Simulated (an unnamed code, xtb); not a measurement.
# Ligand exchange: CHClF2 + C2H8OSi2 → CH2F2O + C2H7ClSi2

Species: CHClF2 (difluorochloromethane) `FC(F)Cl`, singlet; C2H8OSi2 `C=C[SiH2][SiH2]O`, singlet; CH2F2O `OC(F)F`, singlet; C2H7ClSi2 `C=C[SiH2][SiH2]Cl`, singlet. The partners trade Cl for OH: C–Cl and Si–OH bonds give way to C–OH and Si–Cl.

Shapes, held fixed at every level: PBE0-D4/def2-TZVP. Flexible molecules stand in one conformer, not always the lowest. Programs: unnamed code, xtb 6.7.1. The zero-point and thermal change to 298 K, harmonic and unscaled (PBE0-D4/def2-TZVP), is +3.9 kJ/mol.

| level | kind | ΔH(298 K) (kJ/mol) | less CCSD(T)/CBS estimate | core time (sum over the molecules) |
| --- | --- | --- | --- | --- |
| GFN0-xTB | semi-empirical | -111.7 | -57.7 | – |
| PBE-D4/def2-TZVPP | GGA | -53.4 | +0.6 | 30 s |
| r2SCAN-D4/def2-TZVPP | meta-GGA | -54.7 | -0.7 | 55 s |
| B3LYP-D4/def2-TZVPP | global hybrid | -53.0 | +1.0 | 58 s |
| wB97M-V/def2-TZVPP | range-separated hybrid | -56.9 | -2.9 | 2.2 min |
| MP2/def2-TZVPP | perturbation theory | -55.3 | -1.3 | – |
| CCSD(T)/def2-SVP | coupled cluster or CI | -80.4 | -26.4 | 50 s |
| CCSD/def2-TZVPP | coupled cluster or CI | -57.5 | -3.5 | – |
| CCSD(T)/CBS estimate | coupled cluster or CI | -54.0 | 0.0 | 29 min |

The highest level, CCSD(T)/CBS estimate, gives ΔH(298 K) = -54.0 kJ/mol; the levels span -111.7 to -53.0. The column of differences is taken from that level and isn't an error. No measured value is set beside it here. The CBS estimate extrapolates MP2 from def2-TZVPP and def2-QZVPP and adds CCSD(T) − MP2 in the triple-zeta set, cores frozen. Core time is wall time times threads, on shared x86 and Arm servers, and rough.

Time and hardware: various Arm Neoverse and Intel Xeon processors (where recorded). PBE0-D4/def2-TZVP vibrational analysis in the unnamed code (4 runs, 5 to 13 atoms), 28 s to 3.5 min each on 2 to 4 threads. Some hosts were shared with other jobs. The unnamed code was a development build.
